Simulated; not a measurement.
Program: an electronic-structure code. Geometries: PBE0-D4/def2-TZVP. ΔE: electronic, gas phase. CCSD(T)/CBS is the MP2 limit (def2-TZVPP, def2-QZVPP) plus CCSD(T) − MP2 in def2-TZVPP, frozen cores. This one scheme is used for every species. Functionals use def2-TZVPP. One conformer a species, not always the lowest.

`C=CCOCF` + `[CH3][AlH][SH]` → `[CH3][AlH][S]CF` + `C=CCO`  (substitution at a C–O bond)

Task: Is it downhill or uphill in electronic energy at CCSD(T)/CBS, and by how much? (Best estimate.)

Result: The calculation gave: Uphill: ΔE = +0.15 eV.

Task: What do these levels give: PBE-D4, r2SCAN-D4, PBE0-D4, ωB97X-V, B2PLYP, r2SCAN, HF/def2-TZVPP, MP2/def2-TZVPP, CCSD(T)/def2-TZVPP, SCS-MP2/def2-QZVPP, HF/CBS(def2), MP2/CBS(def2)? (Estimate.)

Result: Computed: PBE-D4 0.10, r2SCAN-D4 0.17, PBE0-D4 0.14, ωB97X-V 0.20, B2PLYP 0.19, r2SCAN 0.17, HF/def2-TZVPP 0.32, MP2/def2-TZVPP 0.16, CCSD(T)/def2-TZVPP 0.21, SCS-MP2/def2-QZVPP 0.16, HF/CBS(def2) 0.32, MP2/CBS(def2) 0.10 eV.

Largest T1 diagnostic among the species: 0.011.

In def2-TZVPP, CCSD(T) changes the Hartree–Fock value by −0.11 eV (the triples alone add −0.02 eV) and MP2 changes it by −0.16 eV. From PBE to PBE0 (25 % exact exchange), in def2-TZVPP and without D4, ΔE moves by +0.03 eV.

Wall-clock times of runs on species here (8 to 13 atoms): PBE-D4/def2-TZVPP single point (4 runs), 1.4 to 3.5 s each; PBE0-D4/def2-TZVP vibrational analysis (2 runs), 60 s to 2.4 min each. They ran on 2 to 4 threads of Arm Neoverse V1 (where recorded). Some hosts were shared with other jobs. The program was a development build.
